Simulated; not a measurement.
`C=CC[SiH](F)F` + `N[SiH](Cl)Cl` → `F[SiH](F)N[SiH](Cl)Cl` + `C=CC`  (ligand exchange at the Si–C bond)

Gas-phase electronic energies from the program, PBE0-D4/def2-TZVP geometries. CCSD(T)/CBS is the MP2 limit (def2-TZVPP, def2-QZVPP) plus CCSD(T) − MP2 in def2-TZVPP, frozen cores. DFT in def2-TZVPP. Each species was taken in one conformer, which may not be the lowest.

`C=CC[SiH](F)F`:

```xyz
12

C    -1.816   -0.935   -0.040
C    -0.886   -0.205   -0.641
C    -0.045    0.832    0.028
Si    1.666    0.188    0.341
F     2.330   -0.245   -1.038
F     2.576    1.342    0.949
H    -2.061   -0.796    1.009
H    -2.370   -1.695   -0.579
H    -0.675   -0.383   -1.692
H    -0.474    1.127    0.992
H     0.040    1.736   -0.585
H     1.715   -0.968    1.257
```

`N[SiH](Cl)Cl`:

Cartesian coordinates in Å:
```
N -0.106 -0.959 0.555
Si 0.162 0.560 -0.142
Cl 1.709 0.367 -1.458
Cl -1.429 1.328 -1.193
H -0.098 -1.792 -0.012
H -0.721 -1.050 1.347
H 0.482 1.546 0.904
```

`F[SiH](F)N[SiH](Cl)Cl`:

Cartesian coordinates in Å:
```
F 1.689 1.361 1.140
Si 0.517 1.462 0.080
F 1.040 2.359 -1.118
N 0.168 -0.062 -0.607
Si -0.490 -1.464 0.108
Cl -2.159 -2.070 -0.897
Cl -0.965 -0.960 2.026
H -0.618 2.120 0.734
H 0.388 -0.132 -1.593
H 0.430 -2.613 0.127
```

`C=CC`:

Cartesian coordinates in Å:
```
C 0.656 1.086 -0.555
C -0.280 0.447 0.131
C -0.335 -1.027 0.338
H 1.474 0.552 -1.029
H 0.641 2.164 -0.670
H -1.081 1.027 0.588
H -0.310 -1.275 1.404
H -1.267 -1.444 -0.057
H 0.501 -1.530 -0.151
```

Is it downhill or uphill in electronic energy at CCSD(T)/CBS, and by how much? (Estimate.)

The calculation gave: Downhill: ΔE = -73.7 kJ/mol.

What do these levels give: PBE-D4, HF/def2-TZVPP, SCS-MP2/def2-TZVPP, CCSD(T)/def2-TZVPP, SCS-MP2/def2-QZVPP, CCSD/CBS(def2)? (Best estimate.)

The calculation gave: PBE-D4 -63.7, HF/def2-TZVPP -80.9, SCS-MP2/def2-TZVPP -75.6, CCSD(T)/def2-TZVPP -74.3, SCS-MP2/def2-QZVPP -75.6, CCSD/CBS(def2) -74.5 kJ/mol.

Largest T1 diagnostic among the species: 0.011.

The D4 term adds −4.3 kJ/mol with B3LYP and −2.4 kJ/mol with PBE0; it sums over pairs of atoms, weighted by their polarisabilities, and B3LYP, whose exchange is more repulsive, gets the larger term. From PBE to PBE0 (25 % exact exchange), in def2-TZVPP and without D4, ΔE moves by −4.4 kJ/mol. In def2-TZVPP, CCSD(T) changes the Hartree–Fock value by +6.6 kJ/mol (the triples alone add +0.9 kJ/mol) and MP2 changes it by +6.5 kJ/mol.

B3LYP here is the variant with VWN-RPA as its local correlation; programs differ in this.

Wall times of runs on species here (7 to 12 atoms): PBE-D4/def2-TZVPP single point (4 runs), 1.1 to 5.5 s each on 2 to 4 threads, plus one NVIDIA H100 GPU for one of the runs; CCSD(T)/def2-TZVPP single point (4 runs), 4.2 s to 9.8 min each on 2 to 4 threads, plus one NVIDIA H100 GPU for 2 of the runs; MP2/def2-QZVPP single point (4 runs), 3.2 to 53 s each on 2 to 4 threads, plus one NVIDIA H100 GPU for one of the runs; PBE0-D4/def2-TZVP vibrational analysis (3 runs), 38 s to 5.9 min each on 2 to 4 threads. They ran on AMD EPYC 7R13 or Arm Neoverse N1 (where recorded). Some hosts and some GPUs were shared, so the times are rough. The program was a development build.
